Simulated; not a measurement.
Am30+, 65 electrons, occupied as [Kr] 4d10 4f14 5s2 5p3 (the NIST ground configuration). All-electron calculation, Dirac Kohn-Sham, LDA (Slater exchange, Perdew-Wang correlation), spin-unpolarised, spherical densities, finite nucleus; open shells fill j = l - 1/2 first; Fermi nuclear charge, rms radius 5.9048 fm. Program: a radial shooting solver on a logarithmic mesh with Libxc functionals.

Radial electron density D(r) = 4 pi r^2 rho(r):

```
   r/bohr * D(r) (the largest magnitude, 182, reaches the edge; | marks zero)
 0.001523 |             *
 0.001983 |                 *
 0.002582 |                       *
 0.003362 |                             *
 0.004378 |                                    *
 0.005701 |                                         *
 0.007423 |                                            *
 0.009666 |                                            *
  0.01259 |                                         *
  0.01639 |                                       *
  0.02134 |                                        *
  0.02779 |                                               *
  0.03618 |                                                      *
  0.04712 |                                                     *
  0.06135 |                                              *
  0.07989 |                                             *
    0.104 |                                                    *
   0.1355 |                                                 *
   0.1764 |                                   *
   0.2297 |                                   *
   0.2991 |                                     *
   0.3894 |                        *
   0.5071 |           *
   0.6603 |    *
   0.8597 |*
    1.119 *
    1.458 *
```

D(r) has 4 maxima, at r = 0.00830, 0.0402, 0.114, 0.278 bohr, and minima at 0.0173, 0.0709, 0.202 bohr, inside which lie 2.10, 10.82, 30.43 electrons.

The calculation behind this needed 0.13 s of wall time on one thread (processor not recorded).
